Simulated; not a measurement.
All-electron atom: Li+ in [He]. Calculated with a radial shooting solver on a logarithmic mesh with Libxc functionals: Dirac Kohn-Sham, BLYP, spin-unpolarised, spherical densities, point nucleus.

Normalised radial functions P(r) = r R(r) (large component), r in bohr:

r,1s1/2
0.02293,0.2007
0.02691,0.2326
0.03133,0.2672
0.03677,0.3085
0.0428,0.3526
0.05023,0.4046
0.05848,0.4594
0.06862,0.5229
0.08053,0.5921
0.09375,0.6626
0.11,0.7407
0.1281,0.8173
0.1503,0.8981
0.175,0.9725
0.2053,1.0447
0.239,1.1034
0.2805,1.1501
0.3292,1.1764
0.3832,1.1783
0.4497,1.1522
0.5236,1.0990
0.6144,1.0135
0.7153,0.9071
0.8394,0.7748
0.9771,0.6380
1.147,0.4928
1.346,0.3574
1.567,0.2463
1.838,0.1532
2.14,0.0889

1s1/2: eigenvalue -60.719 eV, 0 radial nodes, <r> = 0.579 bohr, 90 % of the charge inside 1.05 bohr.

Timing: the run behind this needed 0.01 s on one thread (processor not recorded).
